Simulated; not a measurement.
Ds, configuration [Rn] 5f14 6d9 7s1 (a chosen configuration; the ground configuration is not known). Calculated with a radial shooting solver on a logarithmic mesh with Libxc functionals: scalar-relativistic Kohn-Sham, r2SCAN, spin-unpolarised, spherical densities, finite nucleus; meta-GGA in the generalised Kohn-Sham scheme; Fermi nuclear charge, rms radius 6.05 fm (estimated from 0.836 A^(1/3) + 0.57 fm).

Normalised radial functions P(r) = r R(r), r in bohr:

| r | 5p | 6p | 6d |
|---|---|---|---|
| 0.0008552 | 0.0099 | 0.0043 | 0.0000 |
| 0.001168 | 0.0159 | 0.0069 | 0.0000 |
| 0.001596 | 0.0255 | 0.0110 | 0.0001 |
| 0.00218 | 0.0406 | 0.0175 | 0.0002 |
| 0.002979 | 0.0641 | 0.0277 | 0.0004 |
| 0.00407 | 0.1000 | 0.0432 | 0.0009 |
| 0.00556 | 0.1530 | 0.0661 | 0.0019 |
| 0.007595 | 0.2272 | 0.0982 | 0.0041 |
| 0.01038 | 0.3228 | 0.1394 | 0.0088 |
| 0.01429 | 0.4305 | 0.1859 | 0.0186 |
| 0.01952 | 0.5096 | 0.2197 | 0.0367 |
| 0.02667 | 0.4958 | 0.2131 | 0.0681 |
| 0.03644 | 0.3050 | 0.1297 | 0.1145 |
| 0.04978 | -0.0942 | -0.0436 | 0.1668 |
| 0.068 | -0.5528 | -0.2403 | 0.1924 |
| 0.0929 | -0.6822 | -0.2895 | 0.1370 |
| 0.1269 | -0.1397 | -0.0448 | -0.0286 |
| 0.1734 | 0.7462 | 0.3325 | -0.2199 |
| 0.2369 | 0.8929 | 0.3455 | -0.2293 |
| 0.3236 | -0.2229 | -0.1908 | 0.0485 |
| 0.4421 | -1.4681 | -0.5957 | 0.3574 |
| 0.604 | -1.5117 | -0.1457 | 0.2813 |
| 0.8251 | -0.7358 | 0.7283 | -0.1963 |
| 1.127 | -0.1808 | 1.0847 | -0.6628 |
| 1.54 | -0.0208 | 0.7810 | -0.8030 |
| 2.104 | -0.0010 | 0.3345 | -0.6533 |
| 2.874 | 0.0000 | 0.0859 | -0.4060 |
| 3.927 | 0.0000 | 0.0120 | -0.1966 |
| 5.364 | 0.0000 | 0.0007 | -0.0710 |
| 7.329 | 0.0000 | 0.0000 | -0.0176 |

5p: eigenvalue -454.14 eV, 3 radial nodes at r = 0.0467, 0.133, 0.309 bohr, <r> = 0.543 bohr, 90 % of the charge inside 0.767 bohr. 6p: eigenvalue -53.936 eV, 4 radial nodes at r = 0.0465, 0.132, 0.295, 0.636 bohr, <r> = 1.23 bohr, 90 % of the charge inside 1.77 bohr. 6d: eigenvalue -5.839 eV, 3 radial nodes at r = 0.121, 0.310, 0.737 bohr, <r> = 1.93 bohr, 90 % of the charge inside 3.00 bohr.

Time and hardware: the run behind this took 0.23 s of wall time on one thread (processor not recorded).
